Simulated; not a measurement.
`[OH][SnH2][F]` + CH₃OH → `C[O][SnH2][OH]` + H–F  (ligand exchange at the Sn–F bond)

Isolated molecules relaxed with PBE0-D4/def2-TZVP; ΔE leaves out vibrations. CBS: MP2 limit from def2 TZ/QZ plus the TZ coupled-cluster correction, frozen cores. This one scheme is used for every species. DFT in def2-TZVPP. B3LYP here is the variant with VWN-RPA as its local correlation; programs differ in this. def2 core potentials past Kr. For Sn outer-core shells are correlated without core-valence functions, which leaves a few kJ/mol of doubt a bond. One conformer a species, not always the lowest.

Problem. Is it downhill or uphill in electronic energy at CCSD(T)/CBS, and by how much? (An estimate is asked.)

Solution. The calculation gave: Uphill: ΔE = +39.4 kJ/mol.

Problem. What do these levels give: PBE-D4, PBE0-D4, B3LYP-D4, ωB97X-V, B2PLYP, PBE, B3LYP, HF/def2-TZVPP, MP2/def2-TZVPP, CCSD/def2-TZVPP, MP2/def2-QZVPP, HF/CBS(def2)? (Best estimate.)

Solution. The program gave: PBE-D4 48.2, PBE0-D4 46.2, B3LYP-D4 48.5, ωB97X-V 50.4, B2PLYP 49.4, PBE 52.9, B3LYP 55.9, HF/def2-TZVPP 56.6, MP2/def2-TZVPP 36.2, CCSD/def2-TZVPP 41.8, MP2/def2-QZVPP 36.6, HF/CBS(def2) 58.5 kJ/mol.

Largest T1 diagnostic among the species: 0.014.

In def2-TZVPP, CCSD(T) changes the Hartree–Fock value by −17.0 kJ/mol (the triples alone add −2.2 kJ/mol) and MP2 changes it by −20.4 kJ/mol. The D4 term adds −7.4 kJ/mol with B3LYP and −4.2 kJ/mol with PBE0; it sums over pairs of atoms, weighted by their polarisabilities, and B3LYP, whose exchange is more repulsive, gets the larger term.

Wall times of runs on species here (2 to 10 atoms): PBE0-D4/def2-TZVPP single point (4 runs), 0.15 to 3.1 s each; CCSD(T)/def2-QZVPP single point (2 runs), 0.75 to 87 s each. They ran on 2 threads of AMD EPYC 7R13 (where recorded). Some hosts were shared, so the times are rough. The program was a development build.
